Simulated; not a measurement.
Ideal-gas functions of `[OH][SnH]([OH])[Br]` at 298.15 K and 1 bar, from a frequency run at PBE0-D4/def2-TZVP.

Molar mass 233.64 g/mol, point group C1 (symmetry number 1), electronic degeneracy 1, moments of inertia 113.995, 399.916, 456.041 u Å². Harmonic wavenumbers (cm⁻¹, unscaled): 98, 125, 158, 183, 229, 262, 538, 548, 641, 651, 861, 870, 2010, 3882, 3885.

Use S(trans) = R[1.5 ln M + 2.5 ln T − 1.1517]; rotational temperatures θ = 24.2544 K / I; S(rot) = R[ln(√π/σ · √(T³/θAθBθC)) + 1.5]; for each mode x = 1.438777 ν̃/T, S = R[x/(eˣ − 1) − ln(1 − e⁻ˣ)] and H = RT x/(eˣ − 1); 1 cm⁻¹ = 0.0119627 kJ/mol; R = 8.31446 J/(mol·K).

By hand: the entropy, in J/(mol·K).

Translation 176.9. Rotation: θ = 0.2128, 0.0606, 0.0532 K, giving 118.6. Vibration, mode by mode: 14.62, 12.64, 10.77, 9.61, 7.89, 6.90, 2.38, 2.29, 1.61, 1.55, 0.68, 0.66, 0.01, 0.00, 0.00, in all 71.6. Electronic 0.0. Sum 367.1 J/(mol·K).

By hand: H − E and G − E in kJ/mol, counted from the electronic energy.

Zero-point energy ½ × 14941 × 0.0119627 = 89.4; thermal vibration 11.6; translation, rotation and pV give 4 RT = 9.9. H − E = 110.9 kJ/mol, and G − E = 110.9 − 298.15 × 367.1/1000 = 1.4 kJ/mol.

Vibration gives 20 % of the entropy, 27.3 J/(mol·K) of it from the modes under 150 cm⁻¹: soft modes count most, and the harmonic formula is weakest for them. The sum counts one conformer and one mirror image; others add a mixing term.

Wall times of runs on this molecule (7 atoms): PBE0-D4/def2-TZVP relaxation, 32 s; PBE0-D4/def2-TZVP vibrational analysis, 82 s. They ran on one NVIDIA H100 GPU, with 2 threads of AMD EPYC 7R13. The hosts and some GPUs were shared, and the program was a development build.
